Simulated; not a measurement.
`CB([SiH3])CF` + `F[BH][AlH2]` → `CB(F)[SiH3]` + `FC[BH][AlH2]`  (redistribution)

Computed with an electronic-structure code on PBE0-D4/def2-TZVP structures; ΔE is electronic, products minus reactants. CBS: MP2 limit from def2 TZ/QZ plus the TZ coupled-cluster correction, frozen cores. Functionals use def2-TZVPP. Each species was taken in one conformer, which may not be the lowest. Close contacts that the SMILES don't draw, and that count in the energies: Al···F 2.14 Å in `FC[BH][AlH2]`.

`CB([SiH3])CF`:

```xyz
13

C     0.072    0.979    1.365
B     0.109    0.020    0.135
Si   -1.331    0.017   -1.290
C     1.305   -0.969    0.008
F     1.284   -1.800   -1.106
H    -0.858    0.823    1.925
H     0.011    2.020    1.024
H     0.913    0.889    2.058
H    -1.965   -1.328   -1.386
H    -0.740    0.344   -2.619
H    -2.406    1.012   -1.009
H     1.356   -1.605    0.905
H     2.250   -0.404   -0.009
```

`F[BH][AlH2]`:

```xyz
6

F    -1.643    0.243    1.329
B    -0.688    0.712    0.533
Al    0.648   -0.634   -0.503
H    -0.653    1.919    0.458
H     0.305   -1.161   -1.966
H     2.030   -1.079    0.150
```

`CB(F)[SiH3]`:

Cartesian coordinates in Å:
```
C 1.597 -0.102 0.004
B 0.226 0.433 -0.506
F 0.211 1.320 -1.499
Si -1.596 -0.119 0.242
H 1.622 -1.195 -0.072
H 2.455 0.313 -0.528
H 1.703 0.109 1.074
H -2.302 1.067 0.804
H -1.467 -1.138 1.320
H -2.450 -0.688 -0.839
```

`FC[BH][AlH2]`:

Cartesian coordinates in Å:
```
F 0.736 -0.222 1.115
C -0.724 -0.160 0.910
B -0.919 0.129 -0.602
Al 1.181 0.159 -0.940
H -1.094 -1.127 1.263
H -1.067 0.621 1.594
H -2.017 0.232 -1.055
H 1.929 -1.170 -1.397
H 1.974 1.539 -0.887
```

```tsv
species	B2PLYP energy (Eh)
`CB([SiH3])CF`	-494.99687
`F[BH][AlH2]`	-368.78485
`CB(F)[SiH3]`	-455.78043
`FC[BH][AlH2]`	-408.01187
```

Work out ΔE.

ΔE = (-455.78043) + (-408.01187) − (-494.99687) − (-368.78485) = -0.01058 Eh = -27.8 kJ/mol. CCSD(T)/CBS gives -28.5 kJ/mol.

Largest T1 diagnostic among the species: 0.014.

In def2-TZVPP, CCSD(T) changes the Hartree–Fock value by −10.4 kJ/mol (the triples alone add −2.5 kJ/mol) and MP2 changes it by −10.0 kJ/mol.

Wall times of runs on species here (6 to 13 atoms): PBE0-D4/def2-TZVPP single point (4 runs), 1.3 to 3.4 s each on 2 to 4 threads; PBE0-D4/def2-TZVP relaxation (4 runs), 8.5 to 49 s each on 2 to 4 threads; CCSD(T)/def2-TZVPP single point (4 runs), 10 s to 3.6 min each on 2 to 4 threads; PBE0-D4/def2-TZVP vibrational analysis (3 runs), 33 s to 2.4 min each on 2 threads. They ran on AMD EPYC 7B13 or Arm Neoverse V1 (where recorded). Some hosts were shared, and the program was a development build.
